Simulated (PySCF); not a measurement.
Al(Cl)2(Me)(OH2) (CH5AlCl2O), SMILES O.[CH3][Al]([Cl])[Cl] (of its parts, which are bonded in the computed structure), neutral, multiplicity 1. Atoms are numbered in the order given.

```xyz
10

Al     0.0806    -0.3701     0.0000
Cl     0.4314     0.7466    -1.7925
Cl     0.4314     0.7466     1.7925
C      0.3609    -2.2844     0.0000
H     -0.0775    -2.7610    -0.8925
H     -0.0775    -2.7610     0.8925
H      1.4386    -2.5198     0.0000
O     -1.8784     0.0080     0.0000
H     -2.0675     0.5558     0.7810
H     -2.0675     0.5558    -0.7810
```
Charge 0, spin multiplicity 1.

Coordinates come from a ωB97X-D3(BJ)/def2-SVP optimisation. The structure was generated by enumeration; whether it is a known compound was not checked.

All values below come from TDA-M06-2X/def2-SVPD run with PySCF.

Vertical excitations. The molecule is in vacuum. State labels are in the subgroup Cs.

```tsv
state	symmetry	energy (eV)	λ (nm)	f	main pairs
S1	A'	6.96	178	0.115	HOMO→LUMO 95 %
S2	A"	7.27	171	0.020	HOMO−1→LUMO 93 %
S3	A"	7.58	164	0.001	HOMO−2→LUMO 90 %
S4	A'	7.69	161	0.086	HOMO→LUMO+1 61 %, HOMO−3→LUMO 16 %, HOMO→LUMO+4 11 %
S5	A'	7.88	157	0.162	HOMO−3→LUMO 71 %, HOMO→LUMO+1 14 %
S6	A'	8.04	154	0.031	HOMO−4→LUMO 71 %
S7	A"	8.16	152	0.016	HOMO−1→LUMO+1 68 %
S8	A'	8.48	146	0.005	HOMO→LUMO+3 57 %, HOMO→LUMO+1 12 %
S9	A"	8.54	145	0.019	HOMO→LUMO+2 31 %, HOMO−2→LUMO+1 22 %, HOMO−5→LUMO 20 %, HOMO→LUMO+7 6 %
S10	A"	8.65	143	0.085	HOMO−2→LUMO+1 38 %, HOMO→LUMO+2 21 %, HOMO−5→LUMO 12 %, HOMO−2→LUMO+3 6 %
T1	A'	6.74	184	0	HOMO→LUMO 83 %
T2	A"	7.19	172	0	HOMO−1→LUMO 89 %
T3	A'	7.31	170	0	HOMO→LUMO+1 52 %, HOMO→LUMO+4 16 %, HOMO→LUMO+3 12 %
T4	A"	7.45	166	0	HOMO−2→LUMO 88 %
```
Triplets are in the Tamm–Dancoff approximation.
